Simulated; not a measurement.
Db2+, configuration [Rn] 5f14 6d2 7s1.

All-electron calculation, Dirac Kohn-Sham, PBE, spin-unpolarised, spherical densities, finite nucleus; open shells are shared between the two j in proportion to 2j + 1; Fermi nuclear charge, rms radius 5.96 fm (estimated from 0.836 A^(1/3) + 0.57 fm). Program: a radial shooting solver on a logarithmic mesh with Libxc functionals.

Energy parts (eV):
part                       energy
total                 -1080790.52
kinetic                1445511.44
electron-nucleus      -2901658.61
Hartree                 392137.20
exchange-correlation    -16780.54

Orbitals (lengths in bohr, moments of r in powers of bohr; r(90%) holds 90 % of the orbital's charge):
1s1/2: occ. 2; eigenvalue (eV) -161092.7; <r> 0.01106; r(90%) 0.0208
2s1/2: occ. 2; eigenvalue (eV) -31753.11; <r> 0.04547; r(90%) 0.0729
2p1/2: occ. 2; eigenvalue (eV) -30832.62; <r> 0.03592; r(90%) 0.0621
2p3/2: occ. 4; eigenvalue (eV) -23261.15; <r> 0.04810; r(90%) 0.0784
3s1/2: occ. 2; eigenvalue (eV) -8354.849; <r> 0.1195; r(90%) 0.177
3p1/2: occ. 2; eigenvalue (eV) -7916.296; <r> 0.1111; r(90%) 0.169
3p3/2: occ. 4; eigenvalue (eV) -6112.935; <r> 0.1328; r(90%) 0.199
3d3/2: occ. 4; eigenvalue (eV) -5425.356; <r> 0.1136; r(90%) 0.177
3d5/2: occ. 6; eigenvalue (eV) -5093.440; <r> 0.1197; r(90%) 0.185
4s1/2: occ. 2; eigenvalue (eV) -2302.703; <r> 0.2570; r(90%) 0.368
4p1/2: occ. 2; eigenvalue (eV) -2093.701; <r> 0.2531; r(90%) 0.367
4p3/2: occ. 4; eigenvalue (eV) -1593.589; <r> 0.2937; r(90%) 0.423
4d3/2: occ. 4; eigenvalue (eV) -1265.958; <r> 0.2861; r(90%) 0.423
4d5/2: occ. 6; eigenvalue (eV) -1180.051; <r> 0.2974; r(90%) 0.438
4f5/2: occ. 6; eigenvalue (eV) -748.5792; <r> 0.2781; r(90%) 0.425
4f7/2: occ. 8; eigenvalue (eV) -724.0473; <r> 0.2834; r(90%) 0.433
5s1/2: occ. 2; eigenvalue (eV) -564.5653; <r> 0.5163; r(90%) 0.727
5p1/2: occ. 2; eigenvalue (eV) -475.1257; <r> 0.5285; r(90%) 0.750
5p3/2: occ. 4; eigenvalue (eV) -340.0117; <r> 0.6119; r(90%) 0.868
5d3/2: occ. 4; eigenvalue (eV) -209.4499; <r> 0.6598; r(90%) 0.955
5d5/2: occ. 6; eigenvalue (eV) -189.7629; <r> 0.6872; r(90%) 0.996
6s1/2: occ. 2; eigenvalue (eV) -100.6211; <r> 1.113; r(90%) 1.58
6p1/2: occ. 2; eigenvalue (eV) -72.1575; <r> 1.218; r(90%) 1.75
6p3/2: occ. 4; eigenvalue (eV) -49.3168; <r> 1.476; r(90%) 2.13
5f5/2: occ. 6; eigenvalue (eV) -42.4296; <r> 0.8865; r(90%) 1.38
5f7/2: occ. 8; eigenvalue (eV) -39.0910; <r> 0.9125; r(90%) 1.42
7s1/2: occ. 1; eigenvalue (eV) -20.6296; <r> 2.768; r(90%) 3.96
6d3/2: occ. 0.8; eigenvalue (eV) -19.5459; <r> 2.094; r(90%) 3.17
6d5/2: occ. 1.2; eigenvalue (eV) -18.0492; <r> 2.222; r(90%) 3.36

The highest occupied level is 6d5/2 at -18.049 eV. Summed over all electrons, <r^2> = 60.28 bohr^2, which gives a Langevin (diamagnetic) susceptibility term of -47.7 x 10^-6 cm^3/mol.

Timing: the run behind this took 0.17 s of wall time on one thread (processor not recorded).
